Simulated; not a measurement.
Species: Rb19+. Configuration: [Ar].

Method: non-relativistic Kohn-Sham, MS2 meta-GGA, spin-polarised, spherical densities, point nucleus; meta-GGA in the generalised Kohn-Sham scheme; relativity is left out, which matters for an element this heavy; computed with a radial shooting solver on a logarithmic mesh with Libxc functionals.

Energy parts (eV):
| part | energy |
|---|---|
| total | -74519.214 |
| kinetic | 74497.408 |
| electron-nucleus | -163982.761 |
| Hartree | 17024.208 |
| exchange-correlation | -2058.070 |

Orbitals (lengths in bohr, moments of r in powers of bohr; r(90%) holds 90 % of the orbital's charge):
| orbital | occ. | eigenvalue (eV) | <r> | r(90%) | <r^4> | <1/r> |
|---|---|---|---|---|---|---|
| 1s | 2 | -15499.65 | 0.04127 | 0.0734 | 0.00001323 | 36.50 |
| 2s | 2 | -2684.707 | 0.1804 | 0.277 | 0.002485 | 8.216 |
| 2p | 6 | -2504.255 | 0.1556 | 0.252 | 0.001706 | 8.157 |
| 3s | 2 | -899.4574 | 0.4632 | 0.673 | 0.08743 | 3.115 |
| 3p | 6 | -834.3301 | 0.4518 | 0.670 | 0.08449 | 3.044 |

The highest occupied level is 3p at -834.33 eV. Summed over all electrons, <r^2> = 2.155 bohr^2, which gives a Langevin (diamagnetic) susceptibility term of -1.71 x 10^-6 cm^3/mol. Virial ratio -V/T = 2.00029. The density falls to 0.001 e/bohr^3 at r = 1.25 bohr.

Timing: the calculation behind this took 0.08 s (wall time) on one thread (processor not recorded).
